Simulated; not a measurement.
Gas-phase electronic energies from the program, PBE0-D4/def2-TZVP geometries. CCSD(T)/CBS adds triple-zeta CCSD(T) − MP2 to the extrapolated MP2 energy (def2 sets, frozen cores). This one scheme is used for every species. DFT in def2-TZVPP. For Ge outer-core shells are correlated without core-valence functions, which leaves a few kJ/mol of doubt a bond. Scalar relativity is left out up to krypton. One conformer a species, not always the lowest.

`[CH3][GeH]([F])[Cl]` + `CCO` → `CC[O][GeH]([CH3])[F]` + HCl  (ligand exchange at a Ge–Cl bond)

```
               species  PBE energy (Eh)
 `[CH3][GeH]([F])[Cl]`      -2677.06949
                 `CCO`       -154.90823
`CC[O][GeH]([CH3])[F]`      -2371.33421
                   HCl       -460.62738
```

Problem. Work out ΔE.

Solution. ΔE = (-2371.33421) + (-460.62738) − (-2677.06949) − (-154.90823) = 0.01613 Eh = +0.44 eV. CCSD(T)/CBS gives +0.32 eV.

Largest T1 diagnostic among the species: 0.011.

In def2-TZVPP, CCSD(T) changes the Hartree–Fock value by −0.12 eV (the triples alone add −0.01 eV) and MP2 changes it by −0.11 eV. The D4 term adds −0.04 eV with B3LYP and −0.03 eV with PBE0; it sums over pairs of atoms, weighted by their polarisabilities, and B3LYP, whose exchange is more repulsive, gets the larger term.

B3LYP here is the variant with VWN-RPA as its local correlation; programs differ in this.

Wall times of runs on species here (2 to 15 atoms): PBE0-D4/def2-TZVPP single point (4 runs), 0.2 to 3.5 s each on 2 to 4 threads, plus one NVIDIA H100 GPU for one of the runs; PBE0-D4/def2-TZVP vibrational analysis (3 runs), 1.5 to 97 s each on 2 to 4 threads. The processor was AMD EPYC 7R13 (where recorded). Some hosts and some GPUs were shared with other jobs. The program was a development build.
